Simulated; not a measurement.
Valence configurations of Ra II (all share [Rn]). Calculated with a radial shooting solver on a logarithmic mesh with Libxc functionals: Dirac Kohn-Sham, LDA (Slater exchange, Perdew-Wang correlation), spin-unpolarised, spherical densities, finite nucleus; open shells are shared between the two j in proportion to 2j + 1; Fermi nuclear charge, rms radius 5.7211 fm. Energies are relative to 7s1; eigenvalues in eV.

valence      E (eV)  e(5f5/2)  e(5f7/2)  e(6d3/2)  e(6d5/2)  e(7p1/2)
7s1           0.000         -         -         -         -         -
5f1           5.552    -2.450    -2.331         -         -         -
7p1           3.107         -         -         -         -    -5.959
6d1           1.675         -         -    -5.902    -5.588         -
6d0.5 7p0.5   2.336         -         -    -6.652    -6.315    -5.469
7s0.5 7p0.5   1.549         -         -         -         -    -5.657
5f0.5 7s0.5   2.770    -2.364    -2.225         -         -         -

NIST lists [Rn] 7s1 as the ground configuration; this level of theory agrees among the configurations tried. The energies are those of spherical spin-averaged densities, not of single terms.

Time and hardware: 7 timed runs behind this took 0.16 to 0.22 s of wall time each (median 0.18 s), on one thread (processor not recorded).
